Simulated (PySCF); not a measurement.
B3LYP has the VWN-RPA correlation part, as in Gaussian. 

The numbers are results of B3LYP-D3(BJ)/def2-TZVP // PBE0-D4/def2-TZVP in PySCF, not measurements.

```python
import json, numpy as np
from pyscf import gto, dft
from fastk import lowrank_exchange
atoms = """
B     -0.192076     0.007855     0.073969
Br     1.667119    -0.068187    -0.263780
H     -0.663059     1.063537     0.350282
H     -0.811984    -1.003204    -0.004204
"""
def scf(charge, spin, dm0=None):
    mol = gto.M(atom=atoms, basis='def2-tzvp', ecp={}, charge=charge, spin=spin, verbose=4, max_memory=3780)
    mf = dft.KS(mol, xc='b3lyp').density_fit(auxbasis="def2-universal-jkfit")
    mf.disp = 'd3bj'
    mf.grids.level = 3
    mf.conv_tol = 1e-8
    mf.max_cycle = 60
    mf.kernel(dm0)
    if not mf.converged:
        mf = mf.newton().run(mf.mo_coeff, mf.mo_occ).undo_soscf()
    return mf
mf = scf(0, 0)
lowrank_exchange(mf)  # same exchange matrices as the stock routine, built faster for response steps
e, occ = np.ravel(mf.mo_energy), np.ravel(mf.mo_occ)
ev = 27.211386245988
occupied, empty = np.sort(e[occ > 0]) * ev, np.sort(e[occ == 0]) * ev
print("highest occupied levels (eV):", np.round(occupied[-6:], 3))
print("lowest empty levels (eV):", np.round(empty[:6], 3))
res = dict(converged=bool(mf.converged), energy=mf.e_tot, dispersion=float(mf.get_dispersion()) if mf.do_disp() else 0.0, nlc=bool(mf.do_nlc()), nao=mf.mol.nao, cycles=mf.cycles,
           occupied=occupied[-8:].tolist(), empty=empty[:8].tolist(), dipole=mf.dip_moment().tolist(), s2=float(mf.spin_square()[0]),
           mulliken=mf.mulliken_pop(verbose=3)[1].tolist(), meta_lowdin=mf.mulliken_meta(verbose=3)[1].tolist())
mf.grids = dft.gen_grid.Grids(mf.mol).set(level=1).build()  # coarser grid for the response steps
for singlet, n in ((True, 6), (False, 3)):
    td = mf.TDA(); td.singlet = singlet; td.nstates = n; td.conv_tol = 1e-4; td.kernel(); td.analyze(verbose=3)
    res["singlets" if singlet else "triplets"] = dict(e=(td.e * ev).tolist(), converged=np.ravel(td.converged).tolist(), f=td.oscillator_strength().tolist() if singlet else None)
dm = mf.make_rdm1()
res["vertical"] = []
for charge, spin in [(1, 1)]:
    ion = scf(charge, spin, np.array([dm / 2, dm / 2]) if dm.ndim == 2 else dm.sum(0))
    res["vertical"].append(dict(charge=charge, spin=spin, energy=ion.e_tot, converged=bool(ion.converged), s2=float(ion.spin_square()[0]), homo=float(np.ravel(ion.mo_energy)[np.ravel(ion.mo_occ) > 0].max() * ev)))
json.dump(res, open("result.json", "w"))
```

Output (fastk is a local helper that only speeds up exchange builds; the second block of atomic charges is the meta-Löwdin one):

```
nuclear repulsion = 67.5859613365942
number of shells = 35
number of NR pGTOs = 165
number of NR cGTOs = 91
basis = def2-tzvp
ecp = {}

******** <class 'pyscf.df.df_jk.DFRKS'> ********
method = DFRKS
initial guess = minao
damping factor = 0
level_shift factor = 0
DIIS = <class 'pyscf.scf.diis.CDIIS'>
diis_start_cycle = 1
diis_space = 8
diis_damp = 0
SCF conv_tol = 1e-08
SCF conv_tol_grad = None
SCF max_cycles = 60
direct_scf = False
XC library pyscf.dft.libxc version 7.1.2
    S. Lehtola, C. Steigemann, M. J. T. Oliveira, and M. A. L. Marques,  SoftwareX 7, 1–5 (2018)
XC functionals = b3lyp
    P. J. Stephens, F. J. Devlin, C. F. Chabalowski, and M. J. Frisch,  J. Phys. Chem. 98, 11623 (1994)
radial grids:
    Treutler-Ahlrichs [JCP 102, 346 (1995); DOI:10.1063/1.469408] (M4) radial grids

becke partition: Becke, JCP 88, 2547 (1988); DOI:10.1063/1.454033
grids dens level: 3
symmetrized grids: False
small_rho_cutoff = 0
Initial guess from minao.
tot grids = 54088
******** <class 'pyscf.df.df.DF'> ********
auxbasis = def2-universal-jkfit
Calc dispersion correction with DFTD3.
Parameters: xc=b3lyp, version=d3bj, atm=False
init E= -2599.19867104286
  HOMO = -0.308110127482999  LUMO = -0.11718853583899  gap/eV = 5.19524
cycle= 1 E= -2600.2566191039  delta_E= -1.06  |g|= 0.296  |ddm|= 1.53
  HOMO = -0.287843018925265  LUMO = -0.0800650536196628  gap/eV = 5.65393
cycle= 2 E= -2600.26136153165  delta_E= -0.00474  |g|= 0.186  |ddm|= 0.255
  HOMO = -0.289686255091269  LUMO = -0.0789927132977848  gap/eV = 5.73326
cycle= 3 E= -2600.26318074375  delta_E= -0.00182  |g|= 0.0162  |ddm|= 0.0829
  HOMO = -0.294271564852163  LUMO = -0.0817292143023138  gap/eV = 5.78357
cycle= 4 E= -2600.26322410585  delta_E= -4.34e-05  |g|= 0.00516  |ddm|= 0.0207
  HOMO = -0.293267412248721  LUMO = -0.081222624657272  gap/eV = 5.77003
cycle= 5 E= -2600.26323028787  delta_E= -6.18e-06  |g|= 0.000733  |ddm|= 0.0059
  HOMO = -0.293328278285699  LUMO = -0.0810928745884798  gap/eV = 5.77522
cycle= 6 E= -2600.2632304109  delta_E= -1.23e-07  |g|= 0.000497  |ddm|= 0.00108
  HOMO = -0.293312958052043  LUMO = -0.0811398110129939  gap/eV = 5.77353
cycle= 7 E= -2600.26323048838  delta_E= -7.75e-08  |g|= 2.64e-05  |ddm|= 0.000383
  HOMO = -0.293311099861066  LUMO = -0.0811421798466512  gap/eV = 5.77341
cycle= 8 E= -2600.26323048857  delta_E= -1.96e-10  |g|= 4.82e-06  |ddm|= 2.82e-05
  HOMO = -0.293310234975213  LUMO = -0.0811415436320893  gap/eV = 5.77340
Extra cycle  E= -2600.26323048857  delta_E= -9.09e-13  |g|= 3.77e-06  |ddm|= 7.49e-06
converged SCF energy = -2600.26323048857
highest occupied levels (eV): [-21.785 -14.122 -10.921 -10.389  -9.056  -7.981]
lowest empty levels (eV): [-2.208  1.182  1.445  2.729  2.832  3.66 ]
Calc dispersion correction with DFTD3.
Parameters: xc=b3lyp, version=d3bj, atm=False
Dipole moment(X, Y, Z, Debye): -0.51027,  0.02087,  0.09271
 ** Mulliken atomic charges  **
charge of    0B =      0.03416
charge of    1Br =     -0.07995
charge of    2H =      0.02289
charge of    3H =      0.02290
 ** Mulliken atomic charges  **
charge of    0B =     -0.03384
charge of    1Br =     -0.01837
charge of    2H =      0.02610
charge of    3H =      0.02610
tot grids = 17456

******** <class 'pyscf.tdscf.rks.TDA'> for <class 'pyscf.df.df_jk.DFRKS'> ********
nstates = 6 singlet
deg_eia_thresh = 1.000e-03
wfnsym = None
conv_tol = 0.0001
eigh lindep = 1e-12
eigh level_shift = 0
eigh max_cycle = 100

Excitation energies (eV)
[4.45323981 6.4614227  6.76230054 7.15168372 8.02290791 8.3699877 ]

** Singlet excitation energies and oscillator strengths **
Excited State   1:      4.45324 eV    278.41 nm  f=0.0000
Excited State   2:      6.46142 eV    191.88 nm  f=0.1408
Excited State   3:      6.76230 eV    183.35 nm  f=0.0014
Excited State   4:      7.15168 eV    173.36 nm  f=0.0000
Excited State   5:      8.02291 eV    154.54 nm  f=0.0413
Excited State   6:      8.36999 eV    148.13 nm  f=0.0142

******** <class 'pyscf.tdscf.rks.TDA'> for <class 'pyscf.df.df_jk.DFRKS'> ********
nstates = 3 triplet
deg_eia_thresh = 1.000e-03
wfnsym = None
conv_tol = 0.0001
eigh lindep = 1e-12
eigh level_shift = 0
eigh max_cycle = 100

Excitation energies (eV)
[4.15094448 5.00416793 6.12666876]

** Triplet excitation energies and oscillator strengths **
Excited State   1:      4.15094 eV    298.69 nm  f=0.0000
Excited State   2:      5.00417 eV    247.76 nm  f=0.0000
Excited State   3:      6.12667 eV    202.37 nm  f=0.0000

nuclear repulsion = 67.5859613365942
number of shells = 35
number of NR pGTOs = 165
number of NR cGTOs = 91
basis = def2-tzvp
ecp = {}

******** <class 'pyscf.df.df_jk.DFUKS'> ********
method = DFUKS
initial guess = minao
damping factor = 0
level_shift factor = 0
DIIS = <class 'pyscf.scf.diis.CDIIS'>
diis_start_cycle = 1
diis_space = 8
diis_damp = 0
SCF conv_tol = 1e-08
SCF conv_tol_grad = None
SCF max_cycles = 60
direct_scf = False
number electrons alpha = 21  beta = 20
XC library pyscf.dft.libxc version 7.1.2
    S. Lehtola, C. Steigemann, M. J. T. Oliveira, and M. A. L. Marques,  SoftwareX 7, 1–5 (2018)
XC functionals = b3lyp
    P. J. Stephens, F. J. Devlin, C. F. Chabalowski, and M. J. Frisch,  J. Phys. Chem. 98, 11623 (1994)
radial grids:
    Treutler-Ahlrichs [JCP 102, 346 (1995); DOI:10.1063/1.469408] (M4) radial grids

becke partition: Becke, JCP 88, 2547 (1988); DOI:10.1063/1.454033
grids dens level: 3
symmetrized grids: False
small_rho_cutoff = 0
tot grids = 54088
******** <class 'pyscf.df.df.DF'> ********
auxbasis = def2-universal-jkfit
Calc dispersion correction with DFTD3.
Parameters: xc=b3lyp, version=d3bj, atm=False
init E= -2600.26323048857
  alpha nocc = 21  HOMO = -0.29331093598724  LUMO = -0.0811415019617332
  beta  nocc = 20  HOMO = -0.332796315741586  LUMO = -0.293310935987243

WARN: HOMO -0.29331093598724 >= LUMO -0.293310935987243

cycle= 1 E= -2599.83203746911  delta_E= 0.431  |g|= 0.215  |ddm|= 0.628
  alpha nocc = 21  HOMO = -0.630419407668912  LUMO = -0.347455834328843
  beta  nocc = 20  HOMO = -0.680185290978054  LUMO = -0.55959277782309
  HOMO = -0.630419407669  LUMO = -0.559592777823  gap/eV = 1.92729
cycle= 2 E= -2599.81632269582  delta_E= 0.0157  |g|= 0.306  |ddm|= 0.542
  alpha nocc = 21  HOMO = -0.619393157921366  LUMO = -0.348284032786557
  beta  nocc = 20  HOMO = -0.621371512634449  LUMO = -0.518650615088418
  HOMO = -0.619393157921  LUMO = -0.518650615088  gap/eV = 2.74134
cycle= 3 E= -2599.86399566357  delta_E= -0.0477  |g|= 0.0673  |ddm|= 0.299
  alpha nocc = 21  HOMO = -0.606234708643862  LUMO = -0.323955900454722
  beta  nocc = 20  HOMO = -0.612553953682605  LUMO = -0.503860129874624
  HOMO = -0.606234708644  LUMO = -0.503860129875  gap/eV = 2.78575
cycle= 4 E= -2599.866711962  delta_E= -0.00272  |g|= 0.0206  |ddm|= 0.0667
  alpha nocc = 21  HOMO = -0.605395606585967  LUMO = -0.326074595716994
  beta  nocc = 20  HOMO = -0.610497931596576  LUMO = -0.49990434152528
  HOMO = -0.605395606586  LUMO = -0.499904341525  gap/eV = 2.87056
cycle= 5 E= -2599.86699284071  delta_E= -0.000281  |g|= 0.00528  |ddm|= 0.0216
  alpha nocc = 21  HOMO = -0.605888986826674  LUMO = -0.325824058817236
  beta  nocc = 20  HOMO = -0.611342725014991  LUMO = -0.499646837225484
  HOMO = -0.605888986827  LUMO = -0.499646837225  gap/eV = 2.89100
cycle= 6 E= -2599.86701572741  delta_E= -2.29e-05  |g|= 0.000877  |ddm|= 0.00595
  alpha nocc = 21  HOMO = -0.606058869251276  LUMO = -0.32585014366779
  beta  nocc = 20  HOMO = -0.611473371851512  LUMO = -0.499634890385462
  HOMO = -0.606058869251  LUMO = -0.499634890385  gap/eV = 2.89594
cycle= 7 E= -2599.86701669005  delta_E= -9.63e-07  |g|= 0.000388  |ddm|= 0.0017
  alpha nocc = 21  HOMO = -0.606074090086562  LUMO = -0.325855499886563
  beta  nocc = 20  HOMO = -0.611569977385004  LUMO = -0.499669652030969
  HOMO = -0.606074090087  LUMO = -0.499669652031  gap/eV = 2.89541
cycle= 8 E= -2599.86701683821  delta_E= -1.48e-07  |g|= 6.2e-05  |ddm|= 0.000563
  alpha nocc = 21  HOMO = -0.606064906397052  LUMO = -0.325845911800132
  beta  nocc = 20  HOMO = -0.611572516397025  LUMO = -0.499668286743496
  HOMO = -0.606064906397  LUMO = -0.499668286743  gap/eV = 2.89520
cycle= 9 E= -2599.86701684393  delta_E= -5.72e-09  |g|= 2.11e-05  |ddm|= 0.000132
  alpha nocc = 21  HOMO = -0.606064246135594  LUMO = -0.325840194186569
  beta  nocc = 20  HOMO = -0.611580999080021  LUMO = -0.49967174780746
  HOMO = -0.606064246136  LUMO = -0.499671747807  gap/eV = 2.89509
Extra cycle  E= -2599.86701684375  delta_E= 1.8e-10  |g|= 2.74e-05  |ddm|= 4.35e-05
converged SCF energy = -2599.86701684375  <S^2> = 0.75364923  2S+1 = 2.0036459
```

Cost: roughly 29 core-seconds.
